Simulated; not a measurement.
C2H9NSSi can be A, `NCC([SiH3])S`, or B, `C[Si](C)(N)S`.

Computed with an electronic-structure code on PBE0-D4/def2-TZVP structures; ΔE is electronic, products minus reactants. CCSD(T)/CBS is the MP2 limit (def2-TZVPP, def2-QZVPP) plus CCSD(T) − MP2 in def2-TZVPP, frozen cores. Functionals use def2-TZVPP. B3LYP here is the variant with VWN-RPA as its local correlation; programs differ in this. Each species was taken in one conformer, which may not be the lowest.

A:

```xyz
14

N     1.140    0.868   -0.872
C    -0.149    1.225   -0.308
C    -0.871   -0.030    0.153
Si    0.188   -1.087    1.311
S    -1.471   -1.056   -1.226
H     1.009    0.407   -1.765
H     1.708    1.688   -1.038
H     0.030    1.856    0.570
H    -0.796    1.793   -0.993
H    -1.784    0.247    0.690
H    -0.718   -1.973    2.090
H     1.133   -1.941    0.548
H     0.936   -0.219    2.259
H    -0.355   -1.778   -1.421
```

B:

```xyz
14

C    -0.265    1.386   -0.981
Si    0.016   -0.252   -0.140
C     0.042   -0.095    1.716
N     1.523   -0.889   -0.661
S    -1.554   -1.629   -0.718
H     0.504    2.105   -0.687
H    -1.242    1.798   -0.716
H    -0.239    1.274   -2.068
H     0.812    0.615    2.030
H     0.245   -1.060    2.185
H    -0.923    0.256    2.091
H     1.739   -0.907   -1.645
H     1.905   -1.700   -0.202
H    -2.562   -0.903   -0.205
```

Which isomer does CCSD(T)/CBS put lower? Give the gap. (An estimate is asked.)

The calculation gave: B, by 70.0 kcal/mol.

Give E(B) − E(A) in kcal/mol with B2PLYP, MP2/def2-TZVPP, HF/def2-TZVPP, B3LYP-D4, CCSD(T)/def2-TZVPP, r2SCAN-D4, PBE-D4. (An estimate is asked.)

The program gave: B2PLYP -70.5, MP2/def2-TZVPP -70.7, HF/def2-TZVPP -70.9, B3LYP-D4 -69.6, CCSD(T)/def2-TZVPP -68.5, r2SCAN-D4 -72.1, PBE-D4 -67.8. None reverses the order clearly.

Largest T1 diagnostic: 0.011.

From PBE to PBE0 (25 % exact exchange), in def2-TZVPP and without D4, E(B) − E(A) moves by −1.5 kcal/mol.

Wall-clock times of runs on species here (14 atoms): PBE-D4/def2-TZVPP single point (2 runs), 3.6 to 3.9 s each; PBE0-D4/def2-TZVPP single point (2 runs), 4.5 to 4.9 s each; B3LYP-D4/def2-TZVPP single point (2 runs), 5.5 to 7.5 s each; MP2/def2-QZVPP single point (2 runs), 38 to 44 s each; PBE0-D4/def2-TZVP vibrational analysis, 4.2 min; CCSD(T)/def2-TZVPP single point (2 runs), 7.1 to 15 min each. They ran on 4 threads of Arm Neoverse V1 or Intel Xeon Platinum 8488C. The hosts were shared, and the program was a development build.
